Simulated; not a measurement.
The numbers below are computed, except where a source is named.
Question: The radium ion Ra2+, [Rn]. Level of theory: non-relativistic Kohn-Sham, exchange-only PBE, spin-polarised, spherical densities, point nucleus (a radial shooting solver on a logarithmic mesh with Libxc functionals). Every spin shell is full or empty, so the densities are truly spherical. Functionals are evaluated on that one density, not self-consistently. Rank these orbital-free kinetic functionals by their error against the exact value of the orbitals, and give that value: Thomas-Fermi, TF + vW, TF + vW/9, TF + vW/5, LC94, revAPBEK, Thakkar, Pearson, DePristo-Kress, Ernzerhof.

Answer: Exact: 23092.3 hartree. From best to worst, with 100 (|E| - |E exact|)/|E exact| (equal figures are ties): LC94 +0.04, DePristo-Kress -0.18, revAPBEK +0.19, Ernzerhof -0.45, TF + vW/9 -0.65, Thakkar -0.79, Pearson -0.79, TF + vW/5 +2.40, Thomas-Fermi -4.46, TF + vW +29.82.

Run time: the calculation behind this needed 0.43 s of wall time on one thread (processor not recorded).
